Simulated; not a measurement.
The numbers below are computed, except where a source is named.
Pb2+, configuration [Hg]. Code: a radial shooting solver on a logarithmic mesh with Libxc functionals. Model: Dirac Kohn-Sham, PBEsol, spin-unpolarised, spherical densities, finite nucleus; Fermi nuclear charge, rms radius 5.5012 fm.

Unscreened Slater integrals over Kohn-Sham orbitals (hartree). Large and small components are both included. Empty in this configuration: 6p1/2.

\begin{tabular}{lr}
integral & value \\ \hline
F0(6s1/2,6s1/2) & 0.41495 \\
F0(6s1/2,5d5/2) & 0.48792 \\
G2(6s1/2,5d5/2) & 0.11047 \\
F0(6s1/2,5d3/2) & 0.49128 \\
G2(6s1/2,5d3/2) & 0.10087 \\
F0(6s1/2,5p3/2) & 0.50948 \\
G1(6s1/2,5p3/2) & 0.043477 \\
F0(6s1/2,6p1/2) & 0.37796 \\
G1(6s1/2,6p1/2) & 0.25235 \\
F0(5d5/2,5d5/2) & 0.68834 \\
F2(5d5/2,5d5/2) & 0.35857 \\
F4(5d5/2,5d5/2) & 0.23882 \\
F0(5d5/2,5d3/2) & 0.70025 \\
F2(5d5/2,5d3/2) & 0.36460 \\
G2(5d5/2,5d3/2) & 0.36398 \\
G4(5d5/2,5d3/2) & 0.24261 \\
F0(5d5/2,5p3/2) & 0.77039 \\
F2(5d5/2,5p3/2) & 0.38908 \\
G1(5d5/2,5p3/2) & 0.47716 \\
G3(5d5/2,5p3/2) & 0.29640 \\
F0(5d5/2,6p1/2) & 0.42565 \\
G3(5d5/2,6p1/2) & 0.059497 \\
F0(5d3/2,5d3/2) & 0.71288 \\
F2(5d3/2,5d3/2) & 0.37172 \\
F0(5d3/2,5p3/2) & 0.78782 \\
F2(5d3/2,5p3/2) & 0.40317 \\
G1(5d3/2,5p3/2) & 0.50200 \\
G3(5d3/2,5p3/2) & 0.31200 \\
F0(5d3/2,6p1/2) & 0.42782 \\
G1(5d3/2,6p1/2) & 0.067157 \\
F0(5p3/2,5p3/2) & 0.89500 \\
F2(5p3/2,5p3/2) & 0.48210 \\
F0(5p3/2,6p1/2) & 0.43957 \\
G2(5p3/2,6p1/2) & 0.025865 \\
F0(6p1/2,6p1/2) & 0.35079 \\
\end{tabular}

Run time: the run behind this needed 0.17 s of wall time on one thread (processor not recorded).
